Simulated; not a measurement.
A nudged elastic band was laid between two geometries of CH4AlF3 (9 atoms, charge 0, multiplicity 1).

Method: RHF/def2-SVP.

```yaml
movable_images: 5
climbing_image: yes
spring: 5.0 eV/Å²
optimiser: quadratic models (default)
start_path: through a guess of the saddle point
force_threshold: 0.05 eV/Å
iteration_limit: 60
end_points: relaxed
```

Initial state:

```xyz
9
Properties=species:S:1:pos:R:3
Al -0.016 -0.074 0.330
C 0.029 0.298 2.244
H -0.901 0.016 2.749
H 0.858 -0.208 2.751
H 0.166 1.369 2.424
F 1.391 -0.119 -0.540
F -1.392 0.219 -0.542
F -0.264 -2.112 0.436
H -0.302 -2.549 1.234
```

Final state:

```xyz
9
Properties=species:S:1:pos:R:3
Al -0.059 -0.549 -0.186
C -0.043 -0.180 2.437
H -0.981 0.306 2.692
H 0.561 -0.353 3.324
H 0.543 0.477 1.787
F 1.283 0.328 -0.525
F -1.528 0.165 -0.279
F 0.042 -2.185 -0.174
H -0.249 -1.168 2.011
```

Problem. Which bonds break or form, and what moves?

Solution. Bonds broken: Al1–C2, F8–H9. Bonds formed: C2–H9. CH4AlF3 becomes AlF3 + CH4.

Problem. What energy profile does the band end with?

Solution. The forces met the threshold. The highest image is number 3 of 0 to 6, 0.78 eV above the first end and 2.24 eV above the last; the last end lies 1.46 eV below the first. Neighbouring images differ by up to 1.8 eV, so the band resolves the path poorly. A vibrational analysis at the climbing image gives one clearly imaginary mode, 1464i cm⁻¹: a first-order saddle point. The orbitals stay closed-shell, which can raise the energy where a bond breaks towards radicals; this wasn't checked here.

| image | path coordinate (Å) | energy (eV) | Al1–C2 (Å) | F8–H9 (Å) | C2–H9 (Å) |
| --- | --- | --- | --- | --- | --- |
| 0 | 0.00 | 0.00 | 1.95 | 0.91 | 3.04 |
| 1 | 0.91 | 0.01 | 1.95 | 0.91 | 3.04 |
| 2 | 1.81 | 0.12 | 1.97 | 0.92 | 2.43 |
| 3 | 2.72 | 0.78 | 2.07 | 1.11 | 1.49 |
| 4 | 3.40 | -0.99 | 2.40 | 1.77 | 1.11 |
| 5 | 4.08 | -1.43 | 2.67 | 2.33 | 1.10 |
| 6 | 4.77 | -1.46 | 2.65 | 2.43 | 1.10 |

Problem. What is the geometry of the highest image?

Solution. 
```xyz
9
Properties=species:S:1:pos:R:3
Al -0.130 -0.269 0.140
C -0.026 -0.058 2.200
H -0.983 0.415 2.432
H 0.139 -0.781 3.011
H 0.784 0.668 2.303
F 1.171 0.315 -0.677
F -1.629 -0.046 -0.496
F 0.131 -2.014 0.629
H 0.112 -1.390 1.543
```

The run took 2.8 min on 1 thread of Arm Neoverse V1, with other jobs on the host, peak memory 0.17 GiB.
